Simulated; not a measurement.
`C[N](C)[Hf]([F])([F])[F]` and `C#[C][Hf]([F])([F])[F]` differ in one atom or group.

PBE0-D4/def2-TZVP geometries, multiplicity 1. Each molecule was computed in one conformer, which needn't be the lowest.

Elements past krypton have def2 core potentials.

| property | `C[N](C)[Hf]([F])([F])[F]` |
| --- | --- |
| HOMO energy (PBE0/def2-TZVPP) / eV | -7.00 |
| HOMO energy (B3LYP/def2-TZVPP) / eV | -6.80 |
| LUMO energy (B3LYP/def2-TZVPP) / eV | -0.71 |
| LUMO energy (PBE/def2-TZVPP) / eV | -1.24 |
| HOMO energy (PBE/def2-TZVPP) / eV | -5.70 |
| HOMO–LUMO gap (ωB97M-V/def2-TZVPP) / eV | 10.03 |

Problem. What does the change do to each property? (An estimate is asked.)

Solution. The program gave:
```json
{"property": "HOMO energy (PBE0/def2-TZVPP) / eV", "`C#[C][Hf]([F])([F])[F]`": "-8.74", "shift": "-1.74"}
{"property": "HOMO energy (B3LYP/def2-TZVPP) / eV", "`C#[C][Hf]([F])([F])[F]`": "-8.49", "shift": "-1.69"}
{"property": "LUMO energy (B3LYP/def2-TZVPP) / eV", "`C#[C][Hf]([F])([F])[F]`": "-1.92", "shift": "-1.21"}
{"property": "LUMO energy (PBE/def2-TZVPP) / eV", "`C#[C][Hf]([F])([F])[F]`": "-2.52", "shift": "-1.28"}
{"property": "HOMO energy (PBE/def2-TZVPP) / eV", "`C#[C][Hf]([F])([F])[F]`": "-7.51", "shift": "-1.81"}
{"property": "HOMO–LUMO gap (ωB97M-V/def2-TZVPP) / eV", "`C#[C][Hf]([F])([F])[F]`": "11.38", "shift": "1.35"}
```

With PBE0 the HOMO falls by 1.74 eV and the LUMO falls by 1.29 eV, so the gap widens by about 0.45 eV. PBE moves the HOMO by -1.81 eV and ωB97M-V by -1.71 eV.

B3LYP here is the variant with VWN-RPA as its local correlation; programs differ in this.

Positive LUMOs are unbound, so they and the gaps depend on the basis.

Wall times of runs on species here (7 to 13 atoms): PBE0-D4/def2-TZVPP single point (2 runs), 2.7 to 3.8 s each on 2 to 4 threads, plus one NVIDIA H100 GPU for one of the runs; PBE0-D4/def2-TZVP vibrational analysis (2 runs), 1.7 to 3.4 min each on 2 to 4 threads, plus one NVIDIA H100 GPU for one of the runs. They ran on AMD EPYC 7R13 or Arm Neoverse V1. The hosts and some GPUs were shared, and the program was a development build.
